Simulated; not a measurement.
The gradient vanishes at this geometry of ClH3Si2.

```xyz
6

Si     0.0004     0.5899     0.7843
Cl    -1.8183     0.9956     1.6722
Si     0.1380    -0.6316    -1.0492
H      0.8484     1.8136     0.9449
H      1.5810    -0.9927    -1.2533
H     -0.7025    -1.8713    -0.9917
```
Charge 0, spin multiplicity 1.

### Question
A frequency calculation with PBE/def2-TZVP, restricted as run follows. What does it show?

### Answer
Minimum. Modes (cm⁻¹): 122, 255, 348, 391, 460, 519, 581, 764, 886, 2127, 2148, 2160. Another start of this set ends 1.10 kcal/mol lower at this level ([SiH3][Si]Cl; Cs).
